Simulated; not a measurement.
Program: an electronic-structure code.

The input (input.yaml):

```yaml
crystal:
  periodic: [false, false, false]
  atoms:
    - { symbol: C, position_ang: [-1.301556, 0.682039, 0.569167] }
    - { symbol: Ge, position_ang: [0.183669, -0.113018, -0.402693] }
    - { symbol: "N", position_ang: [1.799262, 0.208069, 0.371049] }
    - { symbol: O, position_ang: [0.04903, -1.871335, -0.728901] }
    - { symbol: F, position_ang: [0.175613, 0.578528, -2.029421] }
    - { symbol: H, position_ang: [-1.053407, 1.725269, 0.845548] }
    - { symbol: H, position_ang: [-1.511557, 0.099615, 1.486651] }
    - { symbol: H, position_ang: [-2.204437, 0.688933, -0.070266] }
    - { symbol: H, position_ang: [1.769507, 0.495067, 1.353422] }
    - { symbol: H, position_ang: [2.490016, -0.537712, 0.242786] }
    - { symbol: H, position_ang: [-0.330939, -2.012356, -1.616841] }
basis:
  gaussian: { orbitals: def2-SVP }
hamiltonian:
  xc: pbe
  dispersion: d4
neb:
  order_check: false
  images: 9
  f_tol: 0.05
  max_iterations: 8
  initial_path: idpp
  final_atoms:
    - { symbol: C, position_ang: [-1.30610931, 0.67028297, 0.57002831] }
    - { symbol: Ge, position_ang: [0.16824503, -0.1469181, -0.39996071] }
    - { symbol: "N", position_ang: [1.80316432, 0.35830931, 0.22461813] }
    - { symbol: O, position_ang: [0.12760283, -1.93693997, -0.51044631] }
    - { symbol: F, position_ang: [0.02465449, 0.3475778, -2.09031482] }
    - { symbol: H, position_ang: [-1.44057672, 0.17352763, 1.55040694] }
    - { symbol: H, position_ang: [-2.23852883, 0.56986571, -0.01791759] }
    - { symbol: H, position_ang: [-1.0999043, 1.74687157, 0.72906112] }
    - { symbol: H, position_ang: [1.80972406, 0.72340373, 1.18132341] }
    - { symbol: H, position_ang: [2.53126939, -0.35535791, 0.12125382] }
    - { symbol: H, position_ang: [5.68566003, 3.79247626, 4.66244872] }
```

Launched with:

```bash
$ dft run input.yaml --threads 2 --pin off --max-ram 3072MiB --backend cpu --events-out ev --progress --plain --runs-dir out
```

**Question.** What happens when this is run, and what is wrong with the input?

**Answer.** One atom of the last end point was typed 6 Å (or 6 cell lengths) along each axis away from where it belongs. The program accepted the input, but its numbers aren't properties of this system. The calculation hadn't finished when its time ran out.

```
NEB end point (image 0): max|allowed force component| = 1.493e-2 eV/Å (the criterion of neb.relax_end_points is 1.000e-2)
WARN: NEB end point (image 10): max|allowed force component| = 1.649e0 eV/Å (the criterion of neb.relax_end_points is 1.000e-2). That is over neb.f_tol: it is no minimum, so the barrier can be far off. Relax it first
NEB iter   1: max|band force component| = 2.243e0 eV/Å  barrier→ = 7.1270 eV  barrier← = 0.3726 eV  Δτ_max = 0.1996 Å  (2824 SCF iters)
Error: SIGTERM received: run cancelled behind 730 evaluations of the mean field
```

Timing: the PBE-D4/def2-SVP path search behind this (11 atoms in its input) was stopped at its time limit after 90 s of wall time on 2 threads of Arm Neoverse V1, with a peak memory of 0.26 GiB. The host was shared with other jobs. The program was a development build.
